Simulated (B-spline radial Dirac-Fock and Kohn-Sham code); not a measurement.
**Auger decay of the 3s hole in At²⁺**

System: At²⁺ in the configuration [Xe] 4f14 5d10 6s2 6p3.

Calculated with a radial B-spline solver, using a relativistic independent-particle model: LDA orbitals of the hole state, radiative multipoles to third order, Auger rates from the Coulomb interaction with a continuum orbital, Dirac-Fock energies. Kinetic energies are configuration averages from the vacuum level; the two-hole energies are estimated from single-hole states.

```tsv
transition	kinetic energy (eV)	width (meV)	share (%)
M1-M2N6	45.43	313	1.7
M1-M2N7	51.24	391	2.1
M1-M2O1	67.47	265	1.4
M1-M3N3	77.71	1090	5.8
M1-M2O2	–	263	1.4
M1-M2O3	151.5	337	1.8
M1-M4N1	298.3	509	2.7
M1-M3N4	303.2	308	1.6
M1-M3N5	331.7	578	3.0
M1-M5N1	419.6	705	3.7
M1-M3N6	629.6	3860	20.4
M1-M3N7	636.9	4750	25.0
M1-M4N5	843.2	225	1.2
M1-M5N4	936.1	255	1.3
M1-M5N5	965.5	354	1.9
M1-M5N7	1271.2	338	1.8
```

A dash stands for an energy that rests on an unreliable hole state.

Coster-Kronig rates are the weakest part of this model and often come out 1.5 to 2.5 times too large. The listed channels hold 77 % of the non-radiative rate. Summed by principal shells, of 19.0 eV in all: MMN 78.8 %, MMO 12.8 %, MNN 5.9 %, MNO 1.3 %, MMP 1.0 %.
